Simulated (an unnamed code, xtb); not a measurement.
One start relaxed at several levels (xtb for GFN2-xTB, else the unnamed code in def2-TZVP; the unnamed code runs restricted): FH5O2Si2 (intended: SMILES O[Si](O)(F)[SiH3]), positions of O1 and F4 exchanged.

```xyz
10

O      0.9009    -2.0760    -0.7402
Si     0.2751    -0.8292     0.2066
O     -1.1707    -1.3612     0.9645
F      1.4264    -0.3904     1.4024
Si    -0.1645     0.9338    -1.0945
H      0.9987     0.3473     1.9061
H     -1.4837    -0.5806     1.4875
H     -1.1476     0.5517    -2.1188
H      1.0758     1.3827    -1.7439
H     -0.7103     2.0219    -0.2698
```
Charge 0, spin multiplicity 1.

Bonds are judged by distance (1.2 times the sum of covalent radii, 1.32 for bridging hydrogen, 1.5 where pieces are held stiffly; atoms across a flat four-ring of two O, N, S or halogen bridges, and doubly bridged s-block atoms, are not joined).

| level | first stationary point | lowering from it (kcal/mol) | final structure | point group | F–Si bonds (Å) | O–Si bonds (Å) | Si–Si bonds (Å) | lowest mode (cm⁻¹) | rough cost (core-s, shared machine) |
|---|---|---|---|---|---|---|---|---|---|
| GFN2-xTB | minimum of the loosely bound pieces | 0.0 | complex of H4O2Si2 + FH (closest contact F···H 2.1 Å), F.O=[Si](O)[SiH3] | Cs | - | 1.508 to 1.611 | 2.286 | 31 | - |
| PBE | minimum | 0.0 | the intended bonds (H6, on F at the start, is back on O1) | C1 | 1.623 | 1.643 to 1.656 | 2.343 | 90 | 500 |
| PBE0 | minimum | 0.0 | the intended bonds (H6, on F at the start, is back on O1) | C1 | 1.602 | 1.625 to 1.637 | 2.334 | 92 | 800 |

GFN2-xTB: Another start of this set ends 46.3 kcal/mol lower at this level (the intended structure, SMILES O[Si](O)(F)[SiH3]; C1).
GFN2-xTB: Distances between the pieces and their soft modes are only loosely converged.
